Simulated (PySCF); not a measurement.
Predicted microwave data (PBE0/pcSseg-1 in PySCF (dipole) on a GFN2-xTB geometry, gas phase) for one isomer of C6H8N2:

| Quantity | Value |
| --- | --- |
| Rotational constants | A = 5308, B = 1531, C = 1199 MHz |
| Dipole components | \|μa\| = 4.39 D, \|μb\| = 0.87 D, \|μc\| = 0.40 D |
| Inertial defect | -3.94 u·Å² |
| κ | -0.84 |

Question: Which candidate fits, each taken in the one conformer that was computed?
A. o-phenylenediamine (`Nc1ccccc1N`)
B. `[cH:1]1[cH:2][n:3]([CH:4]2[CH2:5][CH2:6]2)[cH:7][n:8]1` with C2–N3–C4–C5 -55°
C. `[CH3:1][NH:2][c:3]1[cH:4][cH:5][n:6][cH:7][cH:8]1` with C1–N2–C3–C4 -168°
D. `[H]/[N:7]=[CH:6]\[C@H:5]1[CH:4]=[C:3]([N:2]=[CH2:1])[CH2:8]1` with C1–N2–C3–C4 180°, C4–C5–C6–N7 129°
E. `[cH:1]1[n:2][nH:3][cH:4][c:5]1[CH:6]1[CH2:7][CH2:8]1` with C4–C5–C6–C7 -35°

Answer: C. It is CNc1ccncc1, an asymmetric top, point group C1. The candidates at the same level (rigid rotor, commonest isotopes):

| SMILES | A (MHz) | B (MHz) | C (MHz) | μa (D) | μb (D) | μc (D) | Δ (u·Å²) | point group | rotor |
| --- | --- | --- | --- | --- | --- | --- | --- | --- | --- |
| c1cn(C2CC2)cn1 | 5955 | 1534 | 1309 | 4.06 | 1.11 | 0.59 | -28.30 | C1 | near-prolate asymmetric top |
| Nc1ccccc1N | 3319 | 2258 | 1348 | 1.60 | 0.00 | 0.00 | -1.32 | C2 | asymmetric top |
| c1n[nH]cc1C1CC1 | 6106 | 1384 | 1238 | 1.25 | 1.92 | 0.00 | -39.60 | Cs | near-prolate asymmetric top |
| [H]/N=C\[C@H]1C=C(N=C)C1 | 7625 | 1034 | 981.8 | 1.90 | 1.36 | 1.62 | -40.30 | C1 | near-prolate asymmetric top |
| CNc1ccncc1 | 5308 | 1531 | 1199 | 4.39 | 0.87 | 0.40 | -3.94 | C1 | asymmetric top |

`c1n[nH]cc1C1CC1` has A 15 % too high; `Nc1ccccc1N` has B 48 % too high; `c1cn(C2CC2)cn1` has A 12 % too high; `[H]/N=C\[C@H]1C=C(N=C)C1` has A 44 % too high. No structure here is proved a minimum.

Time and hardware: 5 timed runs behind this (PBE0/pcSseg-1 NMR shielding; inputs of 16 atoms) took 22 s to 2 min of wall time each (median 28 s), on one thread of various Arm Neoverse and Intel Xeon processors (where recorded). Some hosts were shared, so the times are rough.
